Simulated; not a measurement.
Consider the formal exchange of groups at the Si–O bond: `O[SiH2][O][GeH3]` + `C=S` → `O[SiH2]C=S` + `[OH][GeH3]`.

Isolated molecules relaxed with PBE0-D4/def2-TZVP; ΔE leaves out vibrations. CBS: MP2 limit from def2 TZ/QZ plus the TZ coupled-cluster correction, frozen cores. This one scheme is used for every species. Functionals use def2-TZVPP. For Ge outer-core shells are correlated without core-valence functions, which leaves a few kJ/mol of doubt a bond. Scalar relativity is left out up to krypton. One conformer a species, not always the lowest.

```
             level  ΔE (kJ/mol)
         revPBE-D4         97.2
          PBE-QIDH        115.7
            revPBE        100.1
              BLYP        112.3
              PBE0        107.1
           LC-ωPBE        114.6
RPA@PBE/def2-TZVPP        123.2
SCS-MP2/def2-TZVPP        125.1
```

(1) What does CCSD(T)/CBS give? (Estimate.)

Largest T1 diagnostic among the species: 0.016.

Answers

(1) Computed: +118.4 kJ/mol. The listed levels differ from it by -21.2, -2.7, -18.3, -6.1, -11.3, -3.8, 4.8, 6.7 kJ/mol.

Leaving LDA and LC-ωPBE aside and taking each functional with its dispersion term where it has one, the values, not all of them listed here, spread over 29.7 kJ/mol, from revPBE-D4 to BHLYP-D4. LDA lies −3.3 kJ/mol from PBE without D4. From PBE to PBE0 (25 % exact exchange), in def2-TZVPP and without D4, ΔE moves by +8.1 kJ/mol.

CCSD(T)/CBS has its own doubt, a few kJ/mol and more with outer-core shells, so smaller differences from it don't rank the levels.

Wall times of runs on species here (4 to 10 atoms): LC-wPBE/def2-TZVPP single point (3 runs), 0.4 to 3.4 s each; PBE-D4/def2-TZVPP single point (4 runs), 0.4 to 3.7 s each; PBE0-D4/def2-TZVP relaxation (4 runs), 2.2 to 62 s each; PBE0-D4/def2-TZVP vibrational analysis (4 runs), 11 s to 2.2 min each. They ran on 2 to 4 threads of various Arm Neoverse and Intel Xeon processors. The hosts were shared, and the program was a development build.
